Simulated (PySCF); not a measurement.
## HAt: frontier orbitals

PBE at R = 1.701 Å; PySCF, scalar-relativistic core potentials, basis sets H def2-TZVP, At def2-TZVP with ECP60. State: ¹Σ⁺ (singlet), closed shell. Only the outer orbitals are listed, counted within each symmetry, core potentials removing the inner ones.

```
orbital  occ.  ε (eV)  on H (%)  main shells (%)
     4σ     2  -19.45         4          96 At s
     5σ     2   -9.93        40  55 At p, 40 H s
     3π     2   -6.42         0         100 At p
     3π     2   -6.42         0         100 At p
     6σ     0   -1.91        54  53 H s, 42 At p
     7σ     0    3.08        13  82 At p, 13 H s
     4π     0    3.79         0         100 At p
```

Q: Which are the highest filled and the lowest empty level, where do they sit, and how wide is the gap?

A: Highest filled 3π at -6.42 eV (in %: 100 At p); lowest empty 6σ at -1.91 eV (in %: 53 H s, 42 At p); the gap at PBE is 4.51 eV.

The bond order (Mayer) is 0.98. The ⟨S²⟩ is 0.000, the charge on H (Mulliken, basis-dependent) is 0.10 and the charge on H (Löwdin, basis-dependent) is 0.02. The dipole moment (positive dipole means H(−)At(+)) is -0.11 D and the polarisability along the bond is 37.2 bohr³. The polarisability across the bond is 29.0 bohr³.

Spin–orbit coupling is left out, which matters for elements this heavy, above all for dissociation energies.
